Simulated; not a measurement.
Reactions of `[CH3][AlH][B](C)F`.

Calculated with an electronic-structure code (gas phase, PBE0-D4/def2-TZVP geometries, no zero-point term in ΔE). CCSD(T)/CBS adds triple-zeta CCSD(T) − MP2 to the extrapolated MP2 energy (def2 sets, frozen cores). This one scheme is used for every species. One conformer a species, not always the lowest.

```
                                                           reaction  HF/CBS(def2) (kJ/mol)
`[CH3][AlH][B](C)F` + `C[SiH3]` → `[CH3][AlH][CH3]` + `CB(F)[SiH3]`                    -14
`[CH3][AlH][B](C)F` + `COC(=N)O` → `[CH3][AlH][C](=N)O` + `COB(C)F`                   -198
            `[CH3][AlH][B](C)F` + `FCS` → `[CH3][AlH][S]CF` + `CBF`                   -168
    `[CH3][AlH][B](C)F` + `FCCCl` → `[CH3][AlH][CH2]F` + `CB(F)CCl`                    -46
              `[CH3][AlH][B](C)F` + `BO` → `B[O][AlH][CH3]` + `CBF`                   -213
```

(1) Give the CCSD(T)/CBS values in the same order. (Best estimate.)

Largest T1 diagnostic: 0.014, for `BO`.

Answers

(1) Computed: -19, -207, -165, -49, -190 kJ/mol.

Wall times of runs on species here: PBE0-D4/def2-TZVP vibrational analysis (10 runs), 13 s to 2.4 min each. They ran on 2 to 4 threads of various AMD EPYC and Arm Neoverse processors (where recorded). Some shared hosts; development build.
